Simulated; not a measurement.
Values are calculated unless marked as measured or tabulated.
Mg2+, configuration [He] 2s2 2p5.75 3p0.25 (fractional occupations, a model configuration). Code: a radial shooting solver on a logarithmic mesh with Libxc functionals. Model: non-relativistic Kohn-Sham, SCAN, spin-polarised, spherical densities, point nucleus; open shells are filled with parallel spins first; meta-GGA in the generalised Kohn-Sham scheme.

X-ray form factor f0, the Fourier transform of the density (f0(0) = 10):

sin(theta)/lambda (1/angstrom),f0 (electrons)
0.05,9.875
0.1,9.544
0.15,9.089
0.2,8.562
0.25,7.985
0.3,7.372
0.4,6.127
0.5,4.983
0.6,4.029
0.8,2.726
1,2.028
1.25,1.603
1.5,1.388
2,1.116

Time and hardware: the run behind this needed 0.15 s of wall time on one thread of Arm Neoverse N1. The host was shared with other jobs.
